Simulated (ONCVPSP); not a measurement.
## Plane-wave convergence, ONCV potential for polonium

* Element: polonium
* Generator: ONCVPSP 4.0.1
* Type: optimised norm-conserving Vanderbilt (ONCV)
* Functional: LDA (Perdew-Wang 92)
* Relativity: scalar-relativistic
* Frozen core: [Xe]
* Valence charge: 30
* Reference configuration: 4f14 5d10 6s1.75 6p4.25
* Partial waves: 6s: rc 1.80 bohr, ncon 4, nbas 9, qcut 2.8 1/bohr, 2 projectors, debl 0.7 Ha; 6p: rc 2.15 bohr, ncon 4, nbas 8, qcut 4.2 1/bohr, 2 projectors, debl 3.4 Ha; 5d: rc 1.35 bohr, ncon 4, nbas 9, qcut 10 1/bohr, 3 projectors, debl 3.8 Ha; 4f: rc 0.60 bohr, ncon 4, nbas 8, qcut 31.3 1/bohr, 2 projectors, debl 1.4 Ha
* Local potential: polynomial inside 0.45 bohr (lpopt 5, dvloc0 -1 Ha)
* Core correction: Teter function, fcfact 3.5, rcfact 1.4

In the f channel the program set the typed energies aside and used -6.391, 0.250 Ha.

Question: For each optimised wave give the share of its norm inside rc, the residual kinetic energy above qcut (Ha) and the cutoffs (Ha) for errors of 10, 1, 0.1 and 0.01 mHa per electron.

Answer:

| wave | norm inside rc | residual KE | 10 mHa | 1 mHa | 0.1 mHa | 0.01 mHa |
| --- | --- | --- | --- | --- | --- | --- |
| 6s | 0.392 | 3.3e-02 | 9.2 | 58.1 | 73.0 | 92.1 |
| s projector 2 | 0.061 | 9.9e-03 | 3.9 | 18.1 | 85.0 | 99.5 |
| 6p | 0.290 | 8.3e-05 | 4.1 | 6.8 | 9.1 | 20.5 |
| p projector 2 | 0.135 | 6.4e-03 | 8.6 | 13.4 | 48.5 | 61.5 |
| 5d | 0.706 | 1.3e-06 | 23.0 | 28.7 | 32.8 | 36.8 |
| d projector 2 | 0.064 | 2.9e-06 | 21.6 | 27.4 | 32.1 | 39.3 |
| d projector 3 | 0.067 | 1.5e-05 | 24.6 | 30.5 | 35.4 | 53.0 |
| 4f | 0.838 | 1.6e-06 | 358.6 | 403.8 | 438.6 | 466.2 |
| f projector 2 | 0.000 | 4.1e-09 | 112.0 | 222.6 | 301.9 | 363.8 |

The occupied waves need 404 Ha and 439 Ha for 1 and 0.1 mHa. Rows with under 1 % of the norm inside rc give no meaningful cutoff. Note: ghosts flagged at negative energy: s at -2015.1 eV, s at -569.3 eV, p at -1406.3 eV, p at -154.3 eV; GHOST(+) flagged for d at 244.8 eV. A true bound ghost makes a file unfit for plane-wave use.

Time and hardware: the ONCVPSP run behind this took 5.1 s of wall time on one thread (processor not recorded).
